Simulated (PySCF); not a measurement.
Work out the structure from these simulated measurements.

Formula: C4H8S2Si.

- Rotational structure: rotational constants A, B, C: 2.076, 0.980, 0.798 GHz [GFN2-xTB]
- 13C NMR: chemical shifts (computed TMS as zero) by class: 83.9 (1 C), 81.7 (1 C), 20.1 (1 C), 12.2 (1 C) ppm [GIAO PBE0/pcSseg-1]
- NMR, other nuclei: isotropic shieldings of nuclei other than C and H, by class: 360 (1 Si), 617 (1 S), 718 (1 S) ppm [GIAO PBE0/pcSseg-1]
- Polarisability: 114.7 au [B3LYP/def2-SVPD]
- UV, strongest line: among the 8 lowest singlet transitions: S8 at 6.15 eV (202 nm, f = 0.026) [TDDFT B3LYP/def2-SVPD]
- 1H NMR: chemical shifts (computed TMS as zero) by class: 5.33 (2 H), 3.35 (2 H), 2.05 (3 H), 1.94 (1 H) ppm [GIAO PBE0/pcSseg-1]
- Dipole: 1.70 D [B3LYP/def2-SVPD]
- UV, first state: lowest singlet excitation: 5.05 eV (245 nm, f = 0.004) [TDDFT B3LYP/def2-SVPD]

Gas-phase values; electronic properties from PySCF, density fitting. Levels stand in brackets. One conformer (not necessarily the lowest) at the GFN2-xTB geometry, without solvent, vibrations or thermal averaging. NMR classes are plain means over equivalent atoms (diastereotopic ones count apart unless rotation or inversion swaps them), as if these changed places fast.

**Question.** Give a SMILES that accounts for the data.

**Answer.** Numbering: `[CH:1]#[C:2][CH2:3][S:4][SiH2:5][S:6][CH3:7]`. Its formula, C4H8S2Si, gives 2 degrees of unsaturation: 0 rings and 2 π bonds in the structure found. 4 carbons fall into 4 classes; from least to most shielded: alkyne carbon [C2] (83.9 ppm), terminal alkyne carbon [C1] (81.7 ppm), sp3 carbon bound to sulfur [C3] (20.1 ppm), S-methyl carbon [C7] (12.2 ppm). Hydrogen classes from least to most shielded: 2 H on an SiH2 silicon, Si5 (5.33 ppm), 2 H on an sp3 carbon bound to sulfur, C3 (3.35 ppm), 3 H on an S-methyl carbon, C7 (2.05 ppm), 1 H on a terminal alkyne carbon, C1 (1.94 ppm). The other shieldings belong to: 360 ppm, SiH2 silicon [Si5]; 617 ppm, sulfur bonded to C and Si [S4]; 718 ppm, sulfur bonded to C and Si [S6]. S1 is mainly HOMO→LUMO (weight 0.79); the largest Löwdin shares of the orbital it empties are 0.70 on a sulfur bonded to C and Si, 0.10 on the S-methyl carbon and 0.08 on the SiH2 silicon, of the orbital it fills 0.29 on a sulfur bonded to C and Si, 0.16 on the SiH2 silicon, 0.13 on the sp3 carbon bound to sulfur and 0.10 on a sulfur bonded to C and Si. The optimised geometry has point group C1 and is an asymmetric top. Structure: `C#CCS[SiH2]SC`. Computed isomers that give other values at the same levels: `C/C=C1/SC[SiH2]S1` (13C chemical shifts (computed TMS as zero) by class: 147.1 (1 C), 127.9 (1 C), 21.9 (1 C), 21.4 (1 C) ppm). The assignments are read from this structure; whether some other isomer fits the data as well wasn't checked.

Conformer computed: `[CH:1]#[C:2][CH2:3][S:4][SiH2:5][S:6][CH3:7]`: C2–C3–S4–Si5 -61°, C3–S4–Si5–S6 -39°, S4–Si5–S6–C7 -178°.

Wall times with 15 atoms in the input: PBE0/pcSseg-1 NMR shielding (2 runs), 47 to 55 s each; TDDFT B3LYP/def2-SVPD, 75 s. They ran on one thread of Arm Neoverse N1. The times give a sense of scale, and aren't a controlled comparison. The hosts were shared with other jobs.
